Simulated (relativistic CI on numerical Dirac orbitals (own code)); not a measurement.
Electric-dipole transitions in Fl9+

Method of calculation: Dirac-Coulomb-Breit CI, KLI orbitals optimised for each configuration, QED by a radiative potential, unscaled Slater integrals (own radial code, finite nucleus).

Configuration list (outside the closed core [Xe] 4f14 5d10 5f14): 6s2 6p6 6d5, 6s2 6p6 6d4 7s, 6s2 6p6 6d4 6f, 6s2 6p6 6d4 7p, 6s2 6p6 6d3 7s 7p, 6s2 6p5 6d6, 6s2 6p6 6d3 6f 7s, 6s2 6p6 6d4 8s, 6s 6p6 6d6, 6s2 6p6 6d3 7s2, 6s2 6p6 6d2 6f 7s2, 6s2 6p6 6d2 7s2 7p, 6s2 6p6 6d2 7s2 8s, 6p6 6d7, 6p5 6d8. Double excitations out of closed p, d and f shells are left out; levels of such configurations are missing from the list, as are those of other unlisted configurations, and high levels can miss mixing partners.

```
λ vac (nm)                       Lower                          Upper   A (s⁻¹)  log gf  S velocity/length
    28.746      6s2 6p6 6d5 6S_5/2 [2]   6s2 6p6 6d4 7p 4F°_3/2 [165]  2.46e+10    0.09               0.76
    28.896     6s2 6p6 6d5 4G_11/2 [5]   6s2 6p6 6d4 7p 2G°_9/2 [187]  3.10e+10    0.59               0.76
    28.897      6s2 6p6 6d5 4G_7/2 [3]   6s2 6p6 6d4 7p 4D°_5/2 [179]  2.10e+10    0.20               0.77
    29.087      6s2 6p6 6d5 4P_5/2 [1]   6s2 6p6 6d4 7p 2P°_3/2 [139]  2.32e+10    0.07               0.76
    29.157      6s2 6p6 6d5 4G_9/2 [6]   6s2 6p6 6d4 7p 2G°_7/2 [188]  1.78e+10    0.26               0.76
    29.209     6s2 6p6 6d5 4G_11/2 [5]  6s2 6p6 6d4 7p 4G°_11/2 [180]  7.02e+09    0.03               0.75
    29.415      6s2 6p6 6d5 4D_5/2 [7]   6s2 6p6 6d4 7p 2D°_5/2 [185]  1.28e+10    0.00               0.76
    29.700      6s2 6p6 6d5 2F_7/2 [9]   6s2 6p6 6d4 7p 2F°_7/2 [190]  1.07e+10    0.05               0.79
    35.505      6s2 6p6 6d5 4G_7/2 [3]   6s2 6p6 6d4 7p 2F°_7/2 [129]  5.28e+09   -0.10               0.54
    35.578      6s2 6p6 6d5 6S_5/2 [2]   6s2 6p6 6d4 7p 4G°_5/2 [118]  9.43e+09    0.03               0.53
    35.840      6s2 6p6 6d5 6S_5/2 [2]   6s2 6p6 6d4 7p 4H°_7/2 [113]  5.80e+09   -0.05               0.54
    35.850      6s2 6p6 6d5 4P_5/2 [1]   6s2 6p6 6d4 7p 4P°_5/2 [100]  1.26e+10    0.16               0.54
    36.167      6s2 6p6 6d5 4P_5/2 [1]    6s2 6p6 6d4 7p 2F°_7/2 [99]  1.02e+10    0.20               0.54
    36.218    6s2 6p6 6d5 2I_13/2 [18]  6s2 6p6 6d4 7p 2H°_11/2 [157]  9.65e+09    0.36               0.53
    36.236      6s2 6p6 6d5 4G_7/2 [3]   6s2 6p6 6d4 7p 2G°_9/2 [125]  4.02e+09   -0.10               0.53
    36.308     6s2 6p6 6d5 4G_11/2 [5]  6s2 6p6 6d4 7p 2H°_11/2 [126]  1.20e+10    0.45               0.53
    36.818      6s2 6p6 6d5 4G_9/2 [6]  6s2 6p6 6d4 7p 2H°_11/2 [126]  4.01e+09   -0.01               0.53
    37.078    6s2 6p6 6d5 2I_13/2 [18]  6s2 6p6 6d4 7p 2K°_13/2 [150]  6.03e+09    0.24               0.55
    37.198      6s2 6p6 6d5 4P_5/2 [1]    6s2 6p6 6d4 7p 4P°_3/2 [93]  7.49e+09   -0.21               0.55
    42.339  6s2 6p6 6d4 7s 4F_9/2 [40]  6s2 6p6 6d4 7p 4G°_11/2 [180]  1.53e+10    0.69               0.74
```

Terms are leading LS components. Brackets give the number of a level in order of energy, since labels repeat. The list gives strong lines, with weight on those to low levels, among the lowest 200 of 1774 levels, so that lines to higher ones, which can be the strongest, are missing. Levels whose partners in the same complex of configurations lie outside the list can be far off, and so can their lines. Rates are taken at the computed energies, electric ones in the length gauge. A velocity-to-length ratio far from 1 marks an uncertain rate.

At this charge energies of transitions that change n are usually good to better than 1 %, and those within a shell (Δn = 0) to a few per cent. Terms inside the open d or f shell come out 10 to 20 % too wide with unscaled integrals. Levels and lines within the n = 5 or 6 shells can be off by up to 10 % or somewhat more, and those that change n by about 2 %, since core polarisation is missing.

LS names give the leading component of a level, which can be under half, so a name can repeat, a term be missing and a line seem to break the LS rules.

Timing: the run behind this took 3.9 s of wall time on one thread of Arm Neoverse N1. The host was shared with other jobs.
